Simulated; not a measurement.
AgCl (SMILES [Cl][Ag]), singlet, geometry from GFN2-xTB (such geometries of metal compounds can be far from the true shape) (core potentials on Ag).

Here is a job for the program.
Input:
```yaml
crystal:
  periodic: [false, false, false]
  atoms:
    - {symbol: Ag, position_ang: [-0.00000000, -0.00000000, -0.58724977]}
    - {symbol: Cl, position_ang: [0.00000000, 0.00000000, 1.62357288]}
basis:
  gaussian:
    orbitals: def2-SVP
hamiltonian:
  xc: blyp
```

Problem. What does this run give for the number of basis functions, total energy?

Solution. 
number of basis functions: 49
total energy: -606.9969 Eh
